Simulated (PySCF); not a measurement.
GaBr₂, SMILES [Br][Ga+][Br], charge +1. Atoms are numbered in the order given.

```xyz
3

Ga     0.0000     0.0000     0.0000
Br     0.0000     0.0000    -2.1652
Br     0.0000     0.0000     2.1652
```
Charge +1, spin multiplicity 1.

Coordinates come from a ωB97X-D3(BJ)/def2-SVP optimisation. The spin state was assumed, not searched. The isomer is the one that the SMILES or the coordinates give; other isomers of the formula were not compared.

All values below come from PBE/def2-TZVPD (PySCF).

Mulliken values depend strongly on the basis, most of all with diffuse functions as here. ESP charges are fitted to the potential on shells at 1.4 to 2.0 van der Waals radii. Atomic charges (e):

```csv
atom,ESP fit,IAO,Mulliken,meta-Löwdin
Ga1,0.46,?,1.11,0.76
Br2,0.27,?,-0.05,0.12
Br3,0.27,?,-0.05,0.12
```

Q: Some entries are withheld; supply them. (Estimate from the structure and the level; the computed values follow.)

A: 
- Ga1, IAO: 0.79
- Br2, IAO: 0.10
- Br3, IAO: 0.10
